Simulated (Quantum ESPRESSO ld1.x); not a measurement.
Results of a calculation; reference values are marked as such.
Question: The table gives one normalised radial function P(r) = r R(r) (large component) of At4+ in [Hg] 6p1 (r in bohr). Level of theory: Dirac Kohn-Sham, relativistic LDA (MacDonald-Vosko exchange, VWN5 correlation), spin-unpolarised, spherical densities, point nucleus; open shells are shared between the two j in proportion to 2j + 1 (ld1.x of Quantum ESPRESSO 7.5).

| r | P |
|---|---|
| 0.00281 | 0.0004 |
| 0.003839 | 0.0008 |
| 0.005286 | 0.0017 |
| 0.007222 | 0.0037 |
| 0.009866 | 0.0078 |
| 0.01348 | 0.0165 |
| 0.01841 | 0.0340 |
| 0.02516 | 0.0672 |
| 0.03437 | 0.1255 |
| 0.04695 | 0.2147 |
| 0.06414 | 0.3227 |
| 0.08763 | 0.3967 |
| 0.1197 | 0.3366 |
| 0.1635 | 0.0594 |
| 0.2252 | -0.3631 |
| 0.3077 | -0.5787 |
| 0.4204 | -0.2857 |
| 0.5743 | 0.4082 |
| 0.7845 | 0.9897 |
| 1.072 | 1.0567 |
| 1.464 | 0.7071 |
| 2 | 0.3068 |
| 2.733 | 0.0799 |
| 3.734 | 0.0106 |
| 5.101 | 0.0006 |
| 6.968 | 0.0000 |
| 9.52 | 0.0000 |

Which n and l does it have? It may be an empty orbital.

Answer: n = 5, l = 2: the number of nodes gives n - l - 1 = 2, the rise at small r points to l (for j = l - 1/2 the large component starts as r^gamma with gamma = sqrt(l^2 - (Z/c)^2) = 1.90 and the r^(l+1) term takes over further out; the orbital of l - 1 with the same j starts with the same power, but with a larger coefficient, and does not steepen), and the extent must fit the shell. The curve is that of 5d3/2; the two j differ most near the nucleus, where j = l - 1/2 has the larger amplitude, and in heavy atoms j = l - 1/2 is also the more compact. 5d3/2: eigenvalue -83.841 eV, 2 radial nodes at r = 0.171, 0.483 bohr, <r> = 1.09 bohr, 90 % of the charge inside 1.61 bohr.

The run behind this needed 1.8 s (wall time) on one thread of Intel Xeon at 2.6 GHz. The host was shared with other jobs, which can slow a run.
